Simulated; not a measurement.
Reactions of CH3BrClIn (`[CH3][In]([Cl])[Br]`).

Computed with an electronic-structure code on PBE0-D4/def2-TZVP structures; ΔE is electronic, products minus reactants. CCSD(T)/CBS adds triple-zeta CCSD(T) − MP2 to the extrapolated MP2 energy (def2 sets, frozen cores). This one scheme is used for every species, atoms too. DFT in def2-TZVPP. Open shells (•) are unrestricted, without spin–orbit coupling. Spin–orbit coupling would lower the free atoms: a little for C, Cl; clearly for Br; strongly for In. def2 core potentials past Kr. For Br, In, Se outer-core shells are correlated without core-valence functions, so the limit isn't a true one: a few kJ/mol of doubt a bond, and 10 to 20 or more in all where bonds break to atoms. Scalar relativity is left out up to krypton. Each species was taken in one conformer, which may not be the lowest.

| reaction | ωB97M-V (eV) | PBE0-D4 (eV) | ωB97X-V (eV) | PBE-D4 (eV) |
| --- | --- | --- | --- | --- |
| `[CH3][In]([Cl])[Br]` + CH₃OH → `C[O][In]([Cl])[Br]` + CH₄ | -0.23 | -0.20 | -0.27 | -0.26 |
| `[CH3][In]([Cl])[Br]` → Br• + `[CH3][In][Cl]`• | 3.64 | 3.62 | 3.72 | 3.58 |
| `[CH3][In]([Cl])[Br]` + NH₃ → `[CH3][In]([NH2])[Br]` + HCl | 1.14 | 1.17 | 1.13 | 1.12 |
| `[CH3][In]([Cl])[Br]` + H₂S → `[CH3][In]([SH])[Br]` + HCl | 0.28 | 0.24 | 0.30 | 0.22 |
| `[CH3][In]([Cl])[Br]` + CH₃NH₂ → `C[NH][In]([CH3])[Cl]` + HBr | 1.33 | 1.37 | 1.32 | 1.29 |
| `[CH3][In]([Cl])[Br]` + H₂Se → `[CH3][In]([Cl])[SeH]` + HBr | 0.26 | 0.23 | 0.27 | 0.20 |
| `[CH3][In]([Cl])[Br]` → Br• + C• + Cl• + 3 H• + In• | 22.35 | 22.36 | 22.43 | 22.54 |
| `[CH3][In]([Cl])[Br]` + H₂O → `[OH][In]([Cl])[Br]` + CH₄ | -0.30 | -0.25 | -0.34 | -0.30 |

Question: Give the CCSD(T)/CBS values in the same order. (An estimate is asked.)

Answer: The calculation gave: -0.28, 3.82, 1.09, 0.25, 1.28, 0.23, 22.53, -0.29 eV.

Largest T1 diagnostic: 0.016, for `[CH3][In][Cl]`•.

Wall-clock times of runs on species here (2 to 12 atoms): PBE0-D4/def2-TZVPP single point (17 runs), 0.2 to 13 s each on 2 to 4 threads, plus one NVIDIA H100 GPU for one of the runs; PBE0-D4/def2-TZVP vibrational analysis (16 runs), 0.8 s to 5 min each on 2 to 4 threads, plus one NVIDIA H100 GPU for one of the runs. They ran on various AMD EPYC, Arm Neoverse and Intel Xeon processors (where recorded). Some hosts and some GPUs were shared with other jobs. The program was a development build.
